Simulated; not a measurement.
Problem. The mean radii <r> (bohr) of the occupied orbitals of an atom or ion are listed with their occupations. Calculated with a radial shooting solver on a logarithmic mesh with Libxc functionals: scalar-relativistic Kohn-Sham, PBE, spin-unpolarised, spherical densities, point nucleus.

| orbital | occ. | <r> |
|---|---|---|
| 1s | 2 | 0.01553 |
| 2s | 2 | 0.06536 |
| 2p | 6 | 0.05968 |
| 3s | 2 | 0.1687 |
| 3p | 6 | 0.1711 |
| 3d | 10 | 0.1551 |
| 4s | 2 | 0.3700 |
| 4p | 6 | 0.3954 |
| 4d | 10 | 0.4143 |
| 4f | 14 | 0.4290 |
| 5s | 2 | 0.8091 |
| 5p | 6 | 0.9205 |
| 5d | 10 | 1.168 |
| 6s | 2 | 1.975 |
| 6p | 2 | 2.496 |
| 6f | 1 | 12.66 |

Name the element and its charge.

Solution. Z = 84, polonium, charge +1: Po+ in [Hg] 6p2 6f1. The 1s radius gives Z: for a bare nucleus <r> = (2 gamma + 1)/(2Z) with gamma = sqrt(1 - (Z/c)^2), 0.01536 bohr for Z = 84, and screening makes it slightly larger (0.01553 here). The occupations add up to 83, and the charge is Z minus that.

The calculation behind this took 0.23 s (wall time) on one thread (processor not recorded).
